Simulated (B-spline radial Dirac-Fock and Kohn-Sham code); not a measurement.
Binding energies of Mt⁹⁺

System: Mt⁹⁺, configuration 1s2 2s2 2p6 3s2 3p6 3d10 4s2 4p6 4d10 4f14 5s2 5p6 5d10 5f14 6s2 6p6 (predicted ground configuration); nuclear rms radius 6.0196 fm (A = 277).

Input of the calculation (task.json; shells as n, l, electrons):

```json
{"items": [{
  "Z": 109,
  "q": 9,
  "cfg": [[1, 0, 2], [2, 0, 2], [2, 1, 6], [3, 0, 2], [3, 1, 6], [3, 2, 10], [4, 0, 2], [4, 1, 6], [4, 2, 10], [4, 3, 14], [5, 0, 2], [5, 1, 6], [5, 2, 10], [5, 3, 14], [6, 0, 2], [6, 1, 6]],
  "A": 277,
  "rrms": 6.0196,
  "do": ["binding"]
}]}
```

Launch: `python xray_run.py task.json out`

Method: Dirac-Fock energy differences between relaxed states, corrected for Breit and QED terms. Computed with a B-spline atomic structure program. Correlation and solid-state effects are left out. Energies are counted from the vacuum level.

All terms are in eV, carry their sign (relaxation lowers the binding energy) and add up to the binding energy; ⟨r⟩ is the mean radius of the orbital in the initial state.

| subshell | −ε (Koopmans) | relaxation | Breit | self-energy | vacuum polarisation | binding energy | ⟨r⟩ (bohr) |
| --- | --- | --- | --- | --- | --- | --- | --- |
| K (1s) | 178933.9 | -122.81 | -888.43 | -714.27 | 237.23 | 177445.7 | 0.010 |
| L1 (2s) | 36198.6 | -71.72 | -122.26 | -133.62 | 44.47 | 35915.5 | 0.042 |
| L2 (2p1/2) | 35148.7 | -79.42 | -203.98 | -26.13 | 9.73 | 34848.9 | 0.033 |
| L3 (2p3/2) | 25846.3 | -68.32 | -90.49 | -12.01 | -1.21 | 25674.2 | 0.046 |
| M1 (3s) | 9816.4 | -40.76 | -26.20 | -31.02 | 10.72 | 9729.1 | 0.112 |
| M2 (3p1/2) | 9321.9 | -43.00 | -43.61 | -7.02 | 2.69 | 9231.0 | 0.104 |
| M3 (3p3/2) | 7070.6 | -36.96 | -18.14 | -3.51 | -0.39 | 7011.6 | 0.127 |
| M4 (3d3/2) | 6312.6 | -41.45 | -17.69 | 1.60 | -0.43 | 6254.6 | 0.108 |
| M5 (3d5/2) | 5916.8 | -39.69 | -11.80 | 0.68 | -0.39 | 5865.6 | 0.115 |
| N1 (4s) | 2899.9 | -19.50 | -6.74 | -8.77 | 3.06 | 2867.9 | 0.241 |
| N2 (4p1/2) | 2661.6 | -19.95 | -11.29 | -1.83 | 0.75 | 2629.2 | 0.237 |
| N3 (4p3/2) | 2021.3 | -16.77 | -3.96 | -0.88 | -0.14 | 1999.6 | 0.278 |
| N4 (4d3/2) | 1651.6 | -17.46 | -3.44 | 0.51 | -0.14 | 1631.1 | 0.270 |
| N5 (4d5/2) | 1544.6 | -16.63 | -1.92 | 0.27 | -0.13 | 1526.2 | 0.281 |
| N6 (4f5/2) | 1059.6 | -18.20 | -0.62 | 0.52 | -0.11 | 1041.2 | 0.261 |
| N7 (4f7/2) | 1028.9 | -17.75 | 0.07 | 0.41 | -0.11 | 1011.5 | 0.266 |
| O1 (5s) | 841.3 | -7.52 | -1.76 | -2.49 | 0.88 | 830.4 | 0.482 |
| O2 (5p1/2) | 735.3 | -7.29 | -2.90 | -0.46 | 0.20 | 724.8 | 0.492 |
| O3 (5p3/2) | 558.2 | -5.48 | -0.83 | -0.19 | -0.05 | 551.6 | 0.574 |
| O4 (5d3/2) | 401.8 | -4.90 | -0.59 | 0.16 | -0.04 | 396.4 | 0.613 |
| O5 (5d5/2) | 375.7 | -4.46 | -0.23 | 0.10 | -0.04 | 371.0 | 0.638 |
| O6 (5f5/2) | 190.5 | -3.27 | 0.09 | 0.12 | -0.03 | 187.4 | 0.751 |
| O7 (5f7/2) | 185.3 | -3.08 | 0.21 | 0.10 | -0.03 | 182.5 | 0.768 |
| P1 (6s) | 251.2 | -1.22 | -0.41 | -0.62 | 0.22 | 249.1 | 0.991 |
| P2 (6p1/2) | 210.5 | -1.12 | -0.63 | -0.10 | 0.05 | 208.7 | 1.050 |
| P3 (6p3/2) | 170.3 | -0.63 | -0.15 | -0.03 | -0.02 | 169.5 | 1.236 |

For the deepest level, K (1s), the Breit terms make up -0.501 % of the binding energy, QED -0.269 % and orbital relaxation -0.069 %.

Spin-orbit splittings: 2p 9174.7 eV, 3p 2219.4 eV, 3d 389.0 eV, 4p 629.7 eV, 4d 104.8 eV, 4f 29.69 eV, 5p 173.2 eV, 5d 25.39 eV.

Going to the tabulated ground configuration of the next ion removes an electron from O7 (5f7/2), computed at 182.5 eV. NIST lists 187 ± 2.2 eV as the ionisation energy of this species (theoretical), +4.48 eV from the computed value.
